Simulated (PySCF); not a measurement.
Ionisation energy of Rn²⁺ by level of theory

Rn²⁺ [Xe] 4f14 5d10 6s2 6p4 (3P) → Rn³⁺ [Xe] 4f14 5d10 6s2 6p3 (4S), as a difference of total energies. Calculation: PySCF 2.14, in cc-pVQZ-DK3 (9s8p6d3f1g, 93 functions); scalar relativity by spin-free X2C-1e. Correlated levels: valence: [Xe] 4f14 5d10 frozen. The calculations carry no spin-orbit coupling.

```json
{"method": "UHF", "ionisation energy (eV)": "27.535"}
{"method": "LDA", "ionisation energy (eV)": "29.053"}
{"method": "PBE", "ionisation energy (eV)": "28.663"}
{"method": "PBE0", "ionisation energy (eV)": "28.675"}
{"method": "r2SCAN", "ionisation energy (eV)": "28.592"}
{"method": "BHandHLYP", "ionisation energy (eV)": "28.705"}
{"method": "B97-3", "ionisation energy (eV)": "28.669"}
{"method": "ROHF", "ionisation energy (eV)": "27.484"}
{"method": "MP2 (valence)", "ionisation energy (eV)": "28.265"}
{"method": "SCS-MP2 (valence)", "ionisation energy (eV)": "28.351"}
```

**Question.** How much does correlation contribute at MP2 (valence)?

**Answer.** 28.265 − (27.535) = 0.730 eV, measured against UHF.

Spin-orbit coupling is strong in these open shells (close to jj coupling). The scalar numbers leave it out and a first-order estimate fails, so it can dominate the gap to the real levels.

Errors of the correlated levels include the incompleteness of this basis and the frozen core.

For comparison: 29.4 ± 1 eV (semi-empirical (NIST evaluation); NIST Atomic Spectra Database, ionization energies).
